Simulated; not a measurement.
The gradient vanishes at this geometry of [CH(CH3)2]− (point group Cs).

```xyz
10

C      0.6266     0.0000    -0.0028
C     -0.0915     0.0000     1.2952
H     -1.1787     0.0000     1.1109
H      0.0671    -0.8809     1.9710
H      0.0671     0.8809     1.9710
C     -0.1320     0.0000    -1.2727
H      0.5571     0.0000    -2.1301
H     -0.8141    -0.8794    -1.4557
H     -0.8141     0.8794    -1.4557
H      1.7126     0.0000    -0.0312
```
Charge -1, spin multiplicity 1.

Task: Minimum or saddle, according to PBE0-D3(BJ)/def2-TZVPD, restricted?

Result: Saddle of order 2, 665i, 286i cm⁻¹. Modes (cm⁻¹): 665i, 286i, 199, 366, 886, 928 (the lowest ones). The lowest imaginary mode moves mainly H10. Stepping along it and relaxing lowers the energy by 10.3 kcal/mol: the bonds are kept, in a shape that is pyramidal, angles summing to 327° (that point against this one: sorted bond angles differing by up to 10°; C–C–C–H torsions 50/69/172° against 0/61/118/180°), and the point group is then Cs (minimum). The finite-difference Hessian keeps the D3 coordination weights fixed.
